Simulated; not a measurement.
The numbers below are computed, except where a source is named.
All-electron atom: the dubnium ion Db2+ in [Rn] 5f14 6d2 7s1.

Level of theory: scalar-relativistic Kohn-Sham, PBE, spin-unpolarised, spherical densities, point nucleus (a radial shooting solver on a logarithmic mesh with Libxc functionals).

Energy parts (eV):
total: -1075360.08
kinetic: 1366778.09
electron-nucleus: -2814511.80
Hartree: 388803.14
exchange-correlation: -16429.51

Orbitals (lengths in bohr, moments of r in powers of bohr; <r^-3> diverges for s and p1/2; r(max) is where P^2 peaks):
orbital  occ.  eigenvalue (eV)    r(max)  <r^-3>      <r^2>
1s          2        -162394.6  0.006166       -  0.0001741
2s          2        -32064.68   0.03864       -   0.002557
2p          6        -25016.43   0.03476   85550   0.002515
3s          2        -8437.975    0.1108       -    0.01651
3p          6        -6540.388    0.1176   21900    0.01901
3d         10        -5250.025   0.09690    2102    0.01607
4s          2        -2326.729    0.2457       -    0.07432
4p          6        -1712.108    0.2703    6164    0.09125
4d         10        -1220.280    0.2728   552.5    0.09843
4f         14        -739.3462    0.2316   128.8    0.09106
5s          2        -571.2159    0.4951       -     0.2957
5p          6        -371.4919    0.5605    1660     0.3900
5d         10        -198.7423    0.6210   127.2     0.5164
5f         14         -41.0076    0.7217   18.04     0.9595
6s          2        -101.9570     1.019       -      1.365
6p          6         -54.2470     1.247   269.1      2.213
6d          2         -18.6307     1.752   9.727      5.396
7s          1         -20.7271     2.462       -      8.462

The highest occupied level is 6d at -18.631 eV. The density falls to 0.001 e/bohr^3 at r = 4.11 bohr. For comparison, the ionisation energy in NIST's Atomic Spectra Database is 23 eV (theoretical). In exact Kohn-Sham theory the highest level is minus the ionisation energy, but local and semilocal functionals leave it too shallow, through self-interaction and a potential that decays too fast; potentials with the right tail come closer.

Beside tabulated values, note that spin-unpolarised runs miss the spin-polarisation part of the exchange energy of open shells, and scalar-relativistic runs lack spin-orbit coupling.

The run behind this took 0.23 s of wall time on one thread (processor not recorded).
